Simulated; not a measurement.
A geometry optimisation was started from the structure below. Si(Vi)(OMe)3, multiplicity 1.

```xyz
21

C      0.7586    -1.9758    -1.9388
C      0.0054    -0.9087    -1.6631
Si    -0.1487    -0.1011    -0.0084
O      0.1143     1.5194    -0.0862
C      1.3164     2.1747    -0.5673
O      0.9017    -0.8874     0.9624
C      1.1176    -0.8073     2.3023
O     -1.6082    -0.2314     0.6757
C     -2.8135     0.3554     0.2712
H      1.3159    -2.4607    -1.1798
H      0.8264    -2.4380    -2.9222
H     -0.5295    -0.4876    -2.4939
H      1.1474     3.2497    -0.4128
H      2.1307     1.8539     0.0670
H      1.4816     1.9516    -1.5434
H      0.2039    -1.2292     2.8301
H      1.1733     0.2621     2.6709
H      2.0026    -1.3877     2.5537
H     -2.7372     1.4455     0.2390
H     -3.5650     0.0485     0.9874
H     -3.0938     0.0542    -0.7439
```
Charge 0, spin multiplicity 1.

Task: Does this structure survive relaxation with PBE0/def2-SVP, unrestricted as run, and what comes out?

Result: After 31 energy evaluations the energy has fallen by 42.8 kJ/mol and the intended bonds are there, in a shape that is tetrahedral. The end point (C1): minimum.

Final geometry:
Bonds (Å): C1–C2 1.339, C1–H10 1.095, C1–H11 1.096, C2–Si3 1.852, C2–H12 1.098, Si3–O4 1.660, Si3–O6 1.649, Si3–O8 1.649, O4–C5 1.400, C5–H13 1.101, C5–H14 1.104, C5–H15 1.105, O6–C7 1.403, C7–H16 1.103, C7–H17 1.104, C7–H18 1.101, O8–C9 1.400, C9–H19 1.103, C9–H20 1.102, C9–H21 1.105; angles (°): C2–C1–H10 121.0, C2–C1–H11 122.2, H10–C1–H11 116.8, C1–C2–Si3 123.1, C1–C2–H12 118.3, Si3–C2–H12 118.6, C2–Si3–O4 110.8, C2–Si3–O6 106.0, C2–Si3–O8 114.9, O4–Si3–O6 113.5, O4–Si3–O8 104.4, O6–Si3–O8 107.4, Si3–O4–C5 126.1, O4–C5–H13 109.0, O4–C5–H14 111.6, O4–C5–H15 112.4, H13–C5–H14 108.0, H13–C5–H15 108.0, H14–C5–H15 107.7, Si3–O6–C7 125.7, O6–C7–H16 111.6, O6–C7–H17 111.6, O6–C7–H18 108.8, H16–C7–H17 108.2, H16–C7–H18 108.5, H17–C7–H18 108.1, Si3–O8–C9 128.1, O8–C9–H19 111.9, O8–C9–H20 109.0, O8–C9–H21 111.3, H19–C9–H20 108.4, H19–C9–H21 108.4, H20–C9–H21 107.7.

No other multiplicity that converged ends lower. At the end point <S²> = 0.00. Bonds are judged by distance (1.2 times the sum of covalent radii, 1.32 for bridging hydrogen, 1.5 where pieces are held stiffly; atoms across a flat four-ring of two O, N, S or halogen bridges, and doubly bridged s-block atoms, are not joined).

The first relaxation and Hessian took around 70 core-minutes (rough).
